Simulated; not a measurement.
Species: Lr. Configuration: [Rn] 5f14 7s2 7p1.

Calculated with a radial shooting solver on a logarithmic mesh with Libxc functionals: scalar-relativistic Kohn-Sham, PBE, spin-polarised, spherical densities, finite nucleus; open shells are filled with parallel spins first (spin-orbit coupling, left out, can overturn this in heavy ions); Fermi nuclear charge, rms radius 5.95 fm (estimated from 0.836 A^(1/3) + 0.57 fm).

Energy parts (eV):
part                       energy
total                 -1020208.87
kinetic                1268168.82
electron-nucleus      -2645577.94
Hartree                 373034.99
exchange-correlation    -15834.74

Orbitals (lengths in bohr, moments of r in powers of bohr; <r^-3> diverges for s and p1/2; r(max) is where P^2 peaks):
| orbital | occ. | eigenvalue (eV) | <r^-3> | r(max) |
|---|---|---|---|---|
| 1s up | 1 | -153750.3 | - | 0.006493 |
| 1s down | 1 | -153750.3 | - | 0.006493 |
| 2s up | 1 | -30086.23 | - | 0.04015 |
| 2s down | 1 | -30086.23 | - | 0.04015 |
| 2p up | 3 | -23832.49 | 78120 | 0.03566 |
| 2p down | 3 | -23832.49 | 78120 | 0.03566 |
| 3s up | 1 | -7861.660 | - | 0.1147 |
| 3s down | 1 | -7861.659 | - | 0.1147 |
| 3p up | 3 | -6168.360 | 19830 | 0.1206 |
| 3p down | 3 | -6168.359 | 19830 | 0.1206 |
| 3d up | 5 | -4950.039 | 1956 | 0.09921 |
| 3d down | 5 | -4950.038 | 1956 | 0.09921 |
| 4s up | 1 | -2130.556 | - | 0.2543 |
| 4s down | 1 | -2130.554 | - | 0.2543 |
| 4p up | 3 | -1580.226 | 5529 | 0.2777 |
| 4p down | 3 | -1580.224 | 5529 | 0.2777 |
| 4d up | 5 | -1115.818 | 507.7 | 0.2801 |
| 4d down | 5 | -1115.816 | 507.7 | 0.2801 |
| 4f up | 7 | -655.3595 | 117.9 | 0.2385 |
| 4f down | 7 | -655.3575 | 117.9 | 0.2385 |
| 5s up | 1 | -500.0174 | - | 0.5143 |
| 5s down | 1 | -500.0134 | - | 0.5143 |
| 5p up | 3 | -321.9521 | 1463 | 0.5788 |
| 5p down | 3 | -321.9491 | 1463 | 0.5788 |
| 5d up | 5 | -160.6397 | 113.8 | 0.6429 |
| 5d down | 5 | -160.6354 | 113.8 | 0.6429 |
| 5f up | 7 | -14.3343 | 14.73 | 0.7625 |
| 5f down | 7 | -14.3216 | 14.74 | 0.7624 |
| 6s up | 1 | -73.2279 | - | 1.071 |
| 6s down | 1 | -73.2081 | - | 1.071 |
| 6p up | 3 | -32.3519 | 217.7 | 1.315 |
| 6p down | 3 | -32.3283 | 217.8 | 1.315 |
| 7s up | 1 | -6.6834 | - | 2.856 |
| 7s down | 1 | -6.2993 | - | 2.813 |
| 7p up | 1 | -2.1195 | 12.53 | 4.260 |
| 7p down | 0 | -1.5446 | 13.01 | 4.234 |

The highest occupied level is 7p up at -2.120 eV. Summed over all electrons, <r^2> = 102.8 bohr^2, which gives a Langevin (diamagnetic) susceptibility term of -81.4 x 10^-6 cm^3/mol. For comparison, the ionisation energy in NIST's Atomic Spectra Database is 4.96 eV (measured). In exact Kohn-Sham theory the highest level is minus the ionisation energy, but local and semilocal functionals leave it too shallow, through self-interaction and a potential that decays too fast; potentials with the right tail come closer. Spin moment in Bohr magnetons: 1.

The run behind this took 4.4 s of wall time on one thread (processor not recorded).
